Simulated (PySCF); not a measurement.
Löwdin shares of the frontier orbitals

Compound: CH₅Cl₄PSi₂.
Structure used (GFN2-xTB), in Å, numbered top down from 1:
```
atom  x, y, z in Å
Cl1    2.2504   -1.2851    1.4839
Si2    2.0016    0.5898    0.7981
P3     0.9420    0.6692   -1.1923
Si4   -0.7440   -0.7600   -1.0274
C5    -1.9158    0.1258    0.2459
Cl6   -1.7590    1.8834    0.0827
Cl7   -1.4559   -0.3264    1.9010
Cl8   -3.6031   -0.3302   -0.0121
H9     3.3197    1.1750    0.5589
H10    1.2381    1.3665    1.7662
H11    1.7852   -0.2203   -1.8349
H12   -1.4669   -0.7747   -2.2978
H13   -0.5968   -2.1126   -0.4899
```

Computed with TDDFT CAM-B3LYP/def2-SVPD, vertical, gas phase, core orbitals frozen in the response (PySCF 2.14.0, density-fitted response routines).

Frontier orbitals with the atoms that hold most of them (Löwdin shares over 4%, at most four atoms; ? is withheld):

```
orbital  ε (eV)                              atoms
 LUMO+2    0.61  Si2 15%, P3 14%, Cl7 13%, Si4 11%
 LUMO+1    0.40  Cl8 18%, Cl7 14%, P3 13%, Cl1 11%
   LUMO   -0.03                                  ?
   HOMO       ?    P3 58%, Cl1 11%, Si4 9%, Si2 7%
 HOMO-1   -9.94                                  ?
 HOMO-2  -10.19   Cl7 28%, Cl8 25%, Cl6 20%, P3 7%
 HOMO-3  -10.35  Cl6 21%, Cl7 18%, P3 13%, Cl8 11%
```

Problem. Give the leading atoms of the HOMO-1.

Solution. Cl8 (bonded to C) 28%; C5 (bonded to 3 Cl and Si) 18%; Cl7 (bonded to C) 15%; Si4 (bonded to C, P and 2 H) 12%. By element: chlorine 43% or more, carbon 18%, silicon 12% or more.

Problem. Which atoms hold the LUMO, and with what shares?

Solution. Cl6 (bonded to C) 18%; Si4 (bonded to C, P and 2 H) 17%; Cl7 (bonded to C) 12%; C5 (bonded to 3 Cl and Si) 12%. By element: chlorine 30% or more, silicon 17% or more, carbon 12%.

Problem. What is the HOMO energy, and the HOMO–LUMO gap?

Solution. ε(HOMO) = -8.84 eV; the gap is 8.81 eV (0.3236 hartree).

Problem. The HOMO–LUMO gap is 8.81 eV. Where does the response calculation put the lowest singlet, and from which orbitals?

Solution. S1 is at 5.71 eV (f = 0.015), 3.09 eV below the gap, made of HOMO→LUMO (77%), HOMO→LUMO+2 (8%). 

Next come S2 at 6.31 eV (f 0.060), HOMO→LUMO+1 (37%), HOMO-1→LUMO (23%), HOMO→LUMO+2 (21%); S3 at 6.35 eV (f 0.024), HOMO→LUMO+2 (33%), HOMO-1→LUMO (26%); S4 at 6.56 eV (f 0.0009), HOMO-2→LUMO (45%), HOMO-2→LUMO+1 (12%), HOMO-3→LUMO (11%); S5 at 6.63 eV (f 0.010), HOMO→LUMO+5 (61%).

Time: 2.7 min (with the writing of density and orbital grids); peak memory 1.1 GiB. Hardware: one thread, Arm Neoverse N1 (aarch64), shared host with 64 logical CPUs at a one-minute load of 60.

One conformer stands for the species.
